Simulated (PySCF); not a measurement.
PySCF job for C₂H₇BFNO, SMILES CN(B(F)O)C, HF/def2-TZVP. Coordinates come from a PBE0-D3(BJ)/def2-SVP optimisation. The structure was generated by enumeration, and PubChem lists no compound with its InChIKey, so it may never have been made. The values are those of a single conformer.

```python
import numpy as np
from pyscf import gto, scf, dft, lo
from pyscf.data import radii
from pyscf.prop.polarizability import rks as pol

mol = gto.M(
    atom='''
    B    -0.01858155   -0.79864244    0.00000001
    F    -1.21482445   -1.40149724    0.00000000
    O     1.06174386   -1.62550211   -0.00000000
    H     1.90605813   -1.17030240    0.00000000
    N     0.02229463    0.61620275   -0.00000000
    C    -1.18445208    1.40529246   -0.00000000
    C     1.23193877    1.38986937    0.00000000
    H    -1.24034567    2.05791170    0.89103878
    H    -1.24034567    2.05791170   -0.89103878
    H    -2.06212040    0.74828597   -0.00000000
    H     1.30156332    2.04224150   -0.89052746
    H     1.30156331    2.04224151    0.89052746
    H     2.12502137    0.74802408    0.00000000
    ''',
    basis='def2-TZVP',
    charge=0,
    spin=0,
    symmetry=True,
    max_memory=1600,
    verbose=4,
)
mf = scf.RHF(mol).density_fit(auxbasis='def2-universal-jkfit')
mf.conv_tol = 1e-10
mf.max_cycle = 100
mf.kernel()
mf.analyze()

# [left out here: the lines that compute and print the populations, bond orders and multipoles]
```

It prints:

```
PySCF version 2.14.0

[INPUT] verbose = 4
[INPUT] num. atoms = 13
[INPUT] num. electrons = 48
[INPUT] charge = 0
[INPUT] spin (= nelec alpha-beta = 2S) = 0
[INPUT] symmetry True subgroup None
[INPUT] Mole.unit = angstrom
[INPUT] Symbol           X                Y                Z      unit          X                Y                Z       unit  Magmom
[INPUT]  1 B     -0.018581550000  -0.798642440000   0.000000010000 AA   -0.035114040470  -1.509215483054   0.000000018897 Bohr   0.0
[INPUT]  2 F     -1.214824450000  -1.401497240000   0.000000000000 AA   -2.295685499925  -2.648445947934   0.000000000000 Bohr   0.0
[INPUT]  3 O      1.061743860000  -1.625502110000   0.000000000000 AA    2.006405109839  -3.071753802803   0.000000000000 Bohr   0.0
[INPUT]  4 H      1.906058130000  -1.170302400000   0.000000000000 AA    3.601927843201  -2.211551018921   0.000000000000 Bohr   0.0
[INPUT]  5 N      0.022294630000   0.616202750000   0.000000000000 AA    0.042130744749   1.164454434704   0.000000000000 Bohr   0.0
[INPUT]  6 C     -1.184452080000   1.405292460000   0.000000000000 AA   -2.238290038871   2.655617874316   0.000000000000 Bohr   0.0
[INPUT]  7 C      1.231938770000   1.389869370000   0.000000000000 AA    2.328026877534   2.626472458222   0.000000000000 Bohr   0.0
[INPUT]  8 H     -1.240345670000   2.057911700000   0.891038780000 AA   -2.343913616090   3.888889501538   1.683819260567 Bohr   0.0
[INPUT]  9 H     -1.240345670000   2.057911700000  -0.891038780000 AA   -2.343913616090   3.888889501538  -1.683819260567 Bohr   0.0
[INPUT] 10 H     -2.062120400000   0.748285970000   0.000000000000 AA   -3.896842791879   1.414055546155   0.000000000000 Bohr   0.0
[INPUT] 11 H      1.301563320000   2.042241500000  -0.890527460000 AA    2.459598208580   3.859277115221  -1.682853005805 Bohr   0.0
[INPUT] 12 H      1.301563310000   2.042241510000   0.890527460000 AA    2.459598189682   3.859277134118   1.682853005805 Bohr   0.0
[...]
MO #215 (A" #73), energy= 7.68484992990452 occ= 0
MO #216 (A' #143), energy= 7.87796791562734 occ= 0
MO #217 (A' #144), energy= 8.13269559991534 occ= 0
MO #218 (A" #74), energy= 9.02438616513641 occ= 0
MO #219 (A' #145), energy= 9.11643233323235 occ= 0
MO #220 (A" #75), energy= 9.40707327318264 occ= 0
MO #221 (A' #146), energy= 9.5619577244313 occ= 0
MO #222 (A' #147), energy= 9.69500197640634 occ= 0
MO #223 (A' #148), energy= 17.1077739453786 occ= 0
MO #224 (A' #149), energy= 23.483693776306 occ= 0
MO #225 (A' #150), energy= 23.5386442763598 occ= 0
MO #226 (A' #151), energy= 33.9866674908717 occ= 0
MO #227 (A' #152), energy= 45.1400078686838 occ= 0
MO #228 (A' #153), energy= 59.0331088094877 occ= 0
 ** Mulliken pop on meta-lowdin orthogonal AOs  **
 ** Mulliken pop  **
pop of  0 B 1s            1.99988
pop of  0 B 2s            0.58898
pop of  0 B 3s            0.00796
pop of  0 B 4s            0.00039
pop of  0 B 5s            0.00144
pop of  0 B 2px           0.52903
pop of  0 B 2py           0.66152
pop of  0 B 2pz           0.45612
pop of  0 B 3px           0.01337
pop of  0 B 3py           0.01463
pop of  0 B 3pz           0.00291
pop of  0 B 4px           0.00276
pop of  0 B 4py           0.00163
pop of  0 B 4pz           0.00022
pop of  0 B 3dxy          0.00244
pop of  0 B 3dyz          0.01015
pop of  0 B 3dz^2         0.00164
pop of  0 B 3dxz          0.00616
pop of  0 B 3dx2-y2       0.00471
pop of  0 B 4dxy          0.00173
pop of  0 B 4dyz          0.00057
pop of  0 B 4dz^2         0.00023
pop of  0 B 4dxz          0.00025
pop of  0 B 4dx2-y2       0.00105
pop of  0 B 4f-3          0.00055
pop of  0 B 4f-2          0.00015
pop of  0 B 4f-1          0.00043
pop of  0 B 4f+0          0.00085
pop of  0 B 4f+1          0.00073
pop of  0 B 4f+2          0.00011
pop of  0 B 4f+3          0.00063
pop of  1 F 1s            1.99999
pop of  1 F 2s            1.77478
pop of  1 F 3s            0.00224
pop of  1 F 4s            0.00088
pop of  1 F 5s            0.00002
pop of  1 F 2px           1.78579
pop of  1 F 2py           1.90166
pop of  1 F 2pz           1.90359
pop of  1 F 3px           0.00105
pop of  1 F 3py           0.00278
pop of  1 F 3pz           0.00164
pop of  1 F 4px           0.00150
pop of  1 F 4py           0.00102
pop of  1 F 4pz           0.00111
pop of  1 F 3dxy          0.00303
pop of  1 F 3dyz          0.00042
pop of  1 F 3dz^2         0.00126
pop of  1 F 3dxz          0.00128
pop of  1 F 3dx2-y2       0.00225
pop of  1 F 4dxy          0.00041
pop of  1 F 4dyz          0.00005
pop of  1 F 4dz^2         0.00017
pop of  1 F 4dxz          0.00015
pop of  1 F 4dx2-y2       0.00027
pop of  1 F 4f-3          0.00018
pop of  1 F 4f-2          0.00003
pop of  1 F 4f-1          0.00002
pop of  1 F 4f+0          0.00002
pop of  1 F 4f+1          0.00007
pop of  1 F 4f+2          0.00002
pop of  1 F 4f+3          0.00006
pop of  2 O 1s            1.99999
pop of  2 O 2s            1.56142
pop of  2 O 3s            0.00269
pop of  2 O 4s            0.00129
pop of  2 O 5s            0.00002
pop of  2 O 2px           1.39345
pop of  2 O 2py           1.76001
pop of  2 O 2pz           1.84109
pop of  2 O 3px           0.00568
pop of  2 O 3py           0.00280
pop of  2 O 3pz           0.00334
pop of  2 O 4px           0.00094
pop of  2 O 4py           0.00156
pop of  2 O 4pz           0.00133
pop of  2 O 3dxy          0.00602
pop of  2 O 3dyz          0.00241
pop of  2 O 3dz^2         0.00336
pop of  2 O 3dxz          0.00007
pop of  2 O 3dx2-y2       0.00113
pop of  2 O 4dxy          0.00024
pop of  2 O 4dyz          0.00015
pop of  2 O 4dz^2         0.00032
pop of  2 O 4dxz          0.00004
pop of  2 O 4dx2-y2       0.00013
pop of  2 O 4f-3          0.00060
pop of  2 O 4f-2          0.00001
pop of  2 O 4f-1          0.00019
pop of  2 O 4f+0          0.00016
pop of  2 O 4f+1          0.00025
pop of  2 O 4f+2          0.00005
pop of  2 O 4f+3          0.00007
pop of  3 H 1s            0.62948
pop of  3 H 2s            0.00740
pop of  3 H 3s            0.00530
pop of  3 H 2px           0.00126
pop of  3 H 2py           0.00103
pop of  3 H 2pz           0.00155
pop of  4 N 1s            1.99999
pop of  4 N 2s            1.19714
pop of  4 N 3s            0.00172
pop of  4 N 4s            0.00093
pop of  4 N 5s            0.00002
pop of  4 N 2px           1.13085
pop of  4 N 2py           1.26417
pop of  4 N 2pz           1.68159
pop of  4 N 3px           0.00194
pop of  4 N 3py           0.00102
pop of  4 N 3pz           0.01320
pop of  4 N 4px           0.00071
pop of  4 N 4py           0.00106
pop of  4 N 4pz           0.00082
pop of  4 N 3dxy          0.00149
pop of  4 N 3dyz          0.00070
pop of  4 N 3dz^2         0.00234
pop of  4 N 3dxz          0.00006
pop of  4 N 3dx2-y2       0.00126
pop of  4 N 4dxy          0.00034
pop of  4 N 4dyz          0.00010
pop of  4 N 4dz^2         0.00021
pop of  4 N 4dxz          0.00017
pop of  4 N 4dx2-y2       0.00023
pop of  4 N 4f-3          0.00087
pop of  4 N 4f-2          0.00001
pop of  4 N 4f-1          0.00042
pop of  4 N 4f+0          0.00039
pop of  4 N 4f+1          0.00032
pop of  4 N 4f+2          0.00003
pop of  4 N 4f+3          0.00004
pop of  5 C 1s            1.99999
pop of  5 C 2s            1.01368
pop of  5 C 3s            0.00240
pop of  5 C 4s            0.00118
pop of  5 C 5s            0.00005
pop of  5 C 2px           0.95716
pop of  5 C 2py           1.04875
pop of  5 C 2pz           1.10133
pop of  5 C 3px           0.00381
pop of  5 C 3py           0.00323
pop of  5 C 3pz           0.00265
pop of  5 C 4px           0.00040
pop of  5 C 4py           0.00045
pop of  5 C 4pz           0.00046
pop of  5 C 3dxy          0.00336
pop of  5 C 3dyz          0.00350
pop of  5 C 3dz^2         0.00240
pop of  5 C 3dxz          0.00168
pop of  5 C 3dx2-y2       0.00088
pop of  5 C 4dxy          0.00035
pop of  5 C 4dyz          0.00019
pop of  5 C 4dz^2         0.00015
pop of  5 C 4dxz          0.00005
pop of  5 C 4dx2-y2       0.00033
pop of  5 C 4f-3          0.00075
pop of  5 C 4f-2          0.00004
pop of  5 C 4f-1          0.00140
pop of  5 C 4f+0          0.00002
pop of  5 C 4f+1          0.00004
pop of  5 C 4f+2          0.00007
pop of  5 C 4f+3          0.00004
pop of  6 C 1s            1.99999
pop of  6 C 2s            1.01080
pop of  6 C 3s            0.00241
pop of  6 C 4s            0.00111
pop of  6 C 5s            0.00006
pop of  6 C 2px           0.94409
pop of  6 C 2py           1.04714
pop of  6 C 2pz           1.10963
pop of  6 C 3px           0.00410
pop of  6 C 3py           0.00281
pop of  6 C 3pz           0.00252
pop of  6 C 4px           0.00036
pop of  6 C 4py           0.00035
pop of  6 C 4pz           0.00048
pop of  6 C 3dxy          0.00333
pop of  6 C 3dyz          0.00351
pop of  6 C 3dz^2         0.00245
pop of  6 C 3dxz          0.00189
pop of  6 C 3dx2-y2       0.00069
pop of  6 C 4dxy          0.00031
pop of  6 C 4dyz          0.00019
pop of  6 C 4dz^2         0.00014
pop of  6 C 4dxz          0.00005
pop of  6 C 4dx2-y2       0.00032
pop of  6 C 4f-3          0.00073
pop of  6 C 4f-2          0.00004
pop of  6 C 4f-1          0.00140
pop of  6 C 4f+0          0.00002
pop of  6 C 4f+1          0.00004
pop of  6 C 4f+2          0.00008
pop of  6 C 4f+3          0.00004
pop of  7 H 1s            0.91078
pop of  7 H 2s            0.00430
pop of  7 H 3s            0.00192
pop of  7 H 2px           0.00010
pop of  7 H 2py           0.00050
pop of  7 H 2pz           0.00096
pop of  8 H 1s            0.91078
pop of  8 H 2s            0.00430
pop of  8 H 3s            0.00192
pop of  8 H 2px           0.00010
pop of  8 H 2py           0.00050
pop of  8 H 2pz           0.00096
pop of  9 H 1s            0.87343
pop of  9 H 2s            0.00535
pop of  9 H 3s            0.00216
pop of  9 H 2px           0.00099
pop of  9 H 2py           0.00050
pop of  9 H 2pz           0.00005
pop of  10 H 1s           0.90493
pop of  10 H 2s           0.00448
pop of  10 H 3s           0.00201
pop of  10 H 2px          0.00011
pop of  10 H 2py          0.00052
pop of  10 H 2pz          0.00095
pop of  11 H 1s           0.90493
pop of  11 H 2s           0.00448
pop of  11 H 3s           0.00201
pop of  11 H 2px          0.00011
pop of  11 H 2py          0.00052
pop of  11 H 2pz          0.00095
pop of  12 H 1s           0.91334
pop of  12 H 2s           0.00419
pop of  12 H 3s           0.00157
pop of  12 H 2px          0.00116
pop of  12 H 2py          0.00024
pop of  12 H 2pz          0.00007
 [note: PySCF takes these on meta-Lowdin orbitals]
 ** Mulliken atomic charges  **
charge of    0B =      0.68677
charge of    1F =     -0.38774
charge of    2O =     -0.59080
charge of    3H =      0.35399
charge of    4N =     -0.30414
charge of    5C =     -0.15079
charge of    6C =     -0.14109
charge of    7H =      0.08143
charge of    8H =      0.08143
charge of    9H =      0.11752
charge of   10H =      0.08700
charge of   11H =      0.08700
charge of   12H =      0.07943
Dipole moment(X, Y, Z, Debye):  1.82986,  3.04800,  0.00000
Mulliken charges [ 0.5932 -0.3695 -0.5362  0.337  -0.2198 -0.2354 -0.2117  0.1004  0.1004
  0.1486  0.112   0.112   0.0691] spin [0. 0. 0. 0. 0. 0. 0. 0. 0. 0. 0. 0. 0.]
lowdin charges [-0.926   0.2541  0.1528  0.2033  0.1633 -0.2503 -0.257   0.1046  0.1046
  0.1274  0.1083  0.1083  0.1066] spin [0. 0. 0. 0. 0. 0. 0. 0. 0. 0. 0. 0. 0.]
meta_lowdin charges [ 0.6868 -0.3877 -0.5908  0.354  -0.3041 -0.1508 -0.1411  0.0814  0.0814
  0.1175  0.087   0.087   0.0794] spin [0. 0. 0. 0. 0. 0. 0. 0. 0. 0. 0. 0. 0.]
IAO charges [ 0.7854 -0.4114 -0.6303  0.3734 -0.388  -0.2187 -0.2062  0.1082  0.1082
  0.1464  0.1141  0.1141  0.1048] spin [0. 0. 0. 0. 0. 0. 0. 0. 0. 0. 0. 0. 0.]
bond order B1-F2: Mayer 1.020, Wiberg (Lowdin) 1.941
bond order B1-O3: Mayer 1.221, Wiberg (Lowdin) 1.935
bond order B1-H4: Mayer 0.023, Wiberg (Lowdin) 0.147
bond order O3-H4: Mayer 0.871, Wiberg (Lowdin) 0.951
bond order B1-N5: Mayer 1.269, Wiberg (Lowdin) 1.524
bond order B1-C6: Mayer 0.017, Wiberg (Lowdin) 0.229
bond order N5-C6: Mayer 0.901, Wiberg (Lowdin) 1.246
bond order B1-C7: Mayer 0.024, Wiberg (Lowdin) 0.225
bond order N5-C7: Mayer 0.929, Wiberg (Lowdin) 1.267
bond order C6-C7: Mayer -0.001, Wiberg (Lowdin) 0.170
bond order C6-H8: Mayer 0.986, Wiberg (Lowdin) 0.923
bond order C6-H9: Mayer 0.986, Wiberg (Lowdin) 0.923
bond order C6-H10: Mayer 0.988, Wiberg (Lowdin) 0.903
bond order C7-H11: Mayer 0.986, Wiberg (Lowdin) 0.921
bond order C7-H12: Mayer 0.986, Wiberg (Lowdin) 0.921
bond order C7-H13: Mayer 0.992, Wiberg (Lowdin) 0.907
dipole / D [1.8299 3.048  0.    ] traceless quadrupole (Buckingham) / D A [[ 5.5937 -1.8119  0.    ]
 [-1.8119 -6.449  -0.    ]
 [ 0.     -0.      0.8553]]
ESP charges [ 0.6596 -0.3053 -0.6965  0.4271 -0.0053 -0.4417 -0.5825  0.1428  0.1428
  0.1441  0.1816  0.1816  0.1517]
Isotropic polarizability 45.9025524213
Polarizability anisotropy 12.0041771023
```

The run converged.

Cost: about 40 core-seconds (a rough figure).
